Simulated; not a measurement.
GaH5O (SMILES O.[GaH3]) moved off its minimum; all values from the program, cores frozen in correlated methods.
(charge 0, multiplicity 1)
```xyz
7

Ga    -0.4934     0.2643    -0.0393
H     -0.6658     0.6943     1.4553
H      0.1593     1.3874    -1.1223
H     -1.2875    -1.0116    -0.5394
O      1.5161    -0.7866     0.2298
H      2.2510    -0.2152     0.5882
H      1.7855    -1.3277    -0.4588
```

Question: Give the forces (eV/Å), the total energy and the dipole at CCSD(T)/cc-pVTZ.

Answer: 
```json
[
 {"atom": "Ga1", "Fx": "0.786", "Fy": "0.526", "Fz": "-0.821"},
 {"atom": "H2", "Fx": "-0.009", "Fy": "0.168", "Fz": "0.361"},
 {"atom": "H3", "Fx": "-0.517", "Fy": "-0.675", "Fz": "0.599"},
 {"atom": "H4", "Fx": "-0.003", "Fy": "-0.053", "Fz": "-0.165"},
 {"atom": "O5", "Fx": "-0.414", "Fy": "2.581", "Fz": "3.029"},
 {"atom": "H6", "Fx": "-1.095", "Fy": "-1.225", "Fz": "-1.031"},
 {"atom": "H7", "Fx": "1.252", "Fy": "-1.320", "Fz": "-1.971"}
]
```
Energy -2001.4664 hartree, dipole 3.79 D.
